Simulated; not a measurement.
Reaction (ligand exchange at a Ge–C bond): `[CH3][GeH]([F])[Cl]` + NH₃ → `[NH2][GeH]([F])[Cl]` + CH₄

Computed with an electronic-structure code on PBE0-D4/def2-TZVP structures; ΔE is electronic, products minus reactants. CCSD(T)/CBS is the MP2 limit (def2-TZVPP, def2-QZVPP) plus CCSD(T) − MP2 in def2-TZVPP, frozen cores. This one scheme is used for every species. DFT in def2-TZVPP. For Ge outer-core shells are correlated without core-valence functions, which leaves a few kJ/mol of doubt a bond. Scalar relativity is left out up to krypton. Each species was taken in one conformer, which may not be the lowest.

```csv
level,ΔE (kJ/mol)
LDA (SPW92),-23.6
BHLYP,-28.3
HF/def2-SVP,-35.6
HF/def2-TZVPP,-32.4
MP2/def2-TZVPP,-25.9
SCS-MP2/def2-TZVPP,-27.6
CCSD(T)/def2-TZVPP,-25.0
MP2/CBS(def2),-23.6
```

Task: What does CCSD(T)/CBS give? (Best estimate.)

Result: Computed: -22.7 kJ/mol. The listed levels differ from it by -0.9, -5.6, -12.9, -9.7, -3.2, -4.9, -2.3, -0.9 kJ/mol.

Largest T1 diagnostic among the species: 0.011.

In def2-TZVPP, CCSD(T) changes the Hartree–Fock value by +7.4 kJ/mol (the triples alone add +0.1 kJ/mol) and MP2 changes it by +6.5 kJ/mol. At CCSD(T), def2-SVP lies −13.2 kJ/mol from the extrapolated value and def2-TZVPP −2.4 kJ/mol. Leaving LDA and LC-ωPBE aside and taking each functional with its dispersion term where it has one, the values, not all of them listed here, spread over 6.3 kJ/mol, from CAM-B3LYP-D4 to PBE-D4.

CCSD(T)/CBS has its own doubt, a few kJ/mol and more with outer-core shells, so smaller differences from it don't rank the levels.

Wall times of runs on species here (4 to 8 atoms): LC-wPBE/def2-TZVPP single point, 0.75 s on 2 threads; PBE-D4/def2-TZVPP single point (4 runs), 0.3 to 5 s each on 2 to 4 threads; PBE0-D4/def2-TZVP relaxation (4 runs), 0.85 s to 1.7 min each on 2 to 4 threads; PBE0-D4/def2-TZVP vibrational analysis (4 runs), 1.7 s to 4.4 min each on 2 to 4 threads. The processor was AMD EPYC 7R13 (where recorded). Some hosts were shared, so the times are rough. The program was a development build.
